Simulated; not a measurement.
Relative stability

The two ends of one reaction step of CH₄BF₂N, singlet (PBE0-D4/def2-TZVP).

A:

```xyz
9
angstrom
B -0.7621 -0.7232 1.2742
F -1.0191 -1.1479 -1.8683
N -0.0717 -0.0493 0.4908
C 0.8383 0.8617 -0.0987
H -0.7370 -0.8151 -1.0357
F -1.5093 -1.4574 2.0261
H 1.3538 1.4466 0.6665
H 1.5896 0.3315 -0.6892
H 0.3174 1.5530 -0.7657
```

B:

| atom | x (Å) | y (Å) | z (Å) |
| --- | --- | --- | --- |
| B1 | -0.9421 | -0.9639 | 0.3026 |
| F2 | -1.7722 | -1.8526 | -0.2414 |
| N3 | -0.1329 | -0.1619 | -0.4945 |
| C4 | 0.8036 | 0.8334 | -0.0278 |
| H5 | -0.1934 | -0.2731 | -1.4927 |
| F6 | -0.9208 | -0.8776 | 1.6311 |
| H7 | 0.7817 | 0.8641 | 1.0608 |
| H8 | 1.8263 | 0.6010 | -0.3387 |
| H9 | 0.5497 | 1.8305 | -0.3992 |

Computed with an electronic-structure code (basis: def2-TZVPP); correlated methods freeze the cores. B3LYP uses VWN-RPA correlation.

Question: Which structure is lower at CCSD(T), and by how much? (To be estimated.)

Answer: By the calculation: B, by 72.40 kcal/mol (electronic energy, against the other). By their contacts, A is a complex of CH₃BFN ([CH3][N][B][F]) + HF and B is CH₄BF₂N ([CH3][NH][B]([F])[F]).

All methods give the same order:

| method | E(B) − E(A) (kcal/mol) |
| --- | --- |
| SPW92 | -73.17 |
| PBE-D4 | -68.22 |
| BLYP-D4 | -65.71 |
| r2SCAN-D4 | -73.57 |
| B97M-V | -74.07 |
| PBE0-D4 | -72.93 |
| B3LYP-D4 | -70.08 |
| r2SCAN0-D4 | -76.15 |
| BHLYP-D4 | -75.69 |
| CAM-B3LYP-D4 | -73.20 |
| wB97X-V | -74.49 |
| wB97M-V | -72.96 |
| B2PLYP | -70.63 |
| PBE-QIDH | -74.85 |
| RPA on PBE | -71.64 |
| HF | -79.16 |
| MP2 | -70.52 |
| CCSD | -73.84 |
| CCSD(T) | -72.40 |

No T1 diagnostic of these runs exceeds 0.012.

Labels in which every atom is bracketed show which atoms are joined, not bond orders.

For scale, one of the runs: CCSD(T)/def2-TZVPP, 211 basis functions, launched by `dft run in.yaml --threads 4 --pin off --events-out ev --progress --plain --max-ram 9574MiB`. The run took 94 s on 4 CPU threads of an Intel Xeon (shared host), with 3.3 GiB of host memory at its peak.
